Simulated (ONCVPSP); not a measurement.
indium (In): excitation energies, all-electron against ONCV

* Element: In
* Generator: ONCVPSP 4.0.1
* Type: optimised norm-conserving Vanderbilt (ONCV)
* Functional: PBE
* Relativity: scalar-relativistic
* Frozen core: [Kr]
* Valence charge: 13
* Reference configuration: 4d10 5s2 5p1
* Partial waves: 5s: rc 1.90 bohr, ncon 4, nbas 7, qcut 3.2 1/bohr, 2 projectors, debl 2.6 Ha; 5p: rc 2.10 bohr, ncon 4, nbas 7, qcut 3.1 1/bohr, 1 projector; 4d: rc 1.80 bohr, ncon 5, nbas 9, qcut 8.6 1/bohr, 2 projectors, debl 0.5 Ha
* Local potential: polynomial inside 1.65 bohr (lpopt 5, dvloc0 0 Ha)
* Core correction: none

In the d channel the program set the typed energies aside and used -0.684, 0.250 Ha.

Energies are relative to the spin-unpolarised reference configuration 4d10 5s2 5p1; without spin polarisation the order of configurations can differ from experiment. Not all tests gave a result: 1 of 4 tests not solved or not reliable.

```
valence configuration  charge  ΔE all-electron (eV)  error AE − PS (meV)
         4d10 5s2 5p0      +1                 5.363                 -0.3
         4d10 5s1 5p0      +2                24.599                  +10
          4d9 5s2 5p1      +1                25.115                  -46
```

Levels in the configuration 4d10 5s2 5p0:

```json
{"level": "4d", "all-electron (eV)": "-26.073", "pseudo (eV)": "-26.042"}
{"level": "5s", "all-electron (eV)": "-14.925", "pseudo (eV)": "-14.922"}
```

Note: no bound ghost flagged; GHOST(+) flagged for p at 22.2 eV, s at 33.3 eV.

The ONCVPSP run behind this took 2.5 s (wall time) on one thread (processor not recorded).
